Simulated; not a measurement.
Reactions of `B[SiH](B)CF`.

Computed with an electronic-structure code on PBE0-D4/def2-TZVP structures; ΔE is electronic, products minus reactants. CBS: MP2 limit from def2 TZ/QZ plus the TZ coupled-cluster correction, frozen cores. This one scheme is used for every species. Functionals use def2-TZVPP. For Ge outer-core shells are correlated without core-valence functions, which leaves a few kJ/mol of doubt a bond. Scalar relativity is left out up to krypton. One conformer a species, not always the lowest.

```tsv
reaction	CCSD(T)/CBS(def2) (eV)
`B[SiH](B)CF` + `N=C(N)F` → `BNC(=N)F` + `B[SiH2]CF`	-1.46
`B[SiH](B)CF` + `CBNC` → `BN(C)BC` + `B[SiH2]CF`	?
`B[SiH](B)CF` + `OCF` → `BOCF` + `B[SiH2]CF`	-1.56
`B[SiH](B)CF` + `[SH][GeH3]` → `B[S][GeH3]` + `B[SiH2]CF`	-1.17
`B[SiH](B)CF` + `N[SiH](O)F` → `N[SiH](F)OCF` + `B[SiH2]B`	0.30
```

Question: Fill in the missing values. (Estimate.)

Answer: Computed: `B[SiH](B)CF` + `CBNC` → `BN(C)BC` + `B[SiH2]CF`: -1.23 eV.

Largest T1 diagnostic: 0.015, for `B[SiH2]B`.

Wall times of runs on species here: PBE0-D4/def2-TZVP vibrational analysis (10 runs), 24 s to 3.1 min each. They ran on 2 threads of various AMD EPYC and Arm Neoverse processors (where recorded). Some shared hosts; development build.
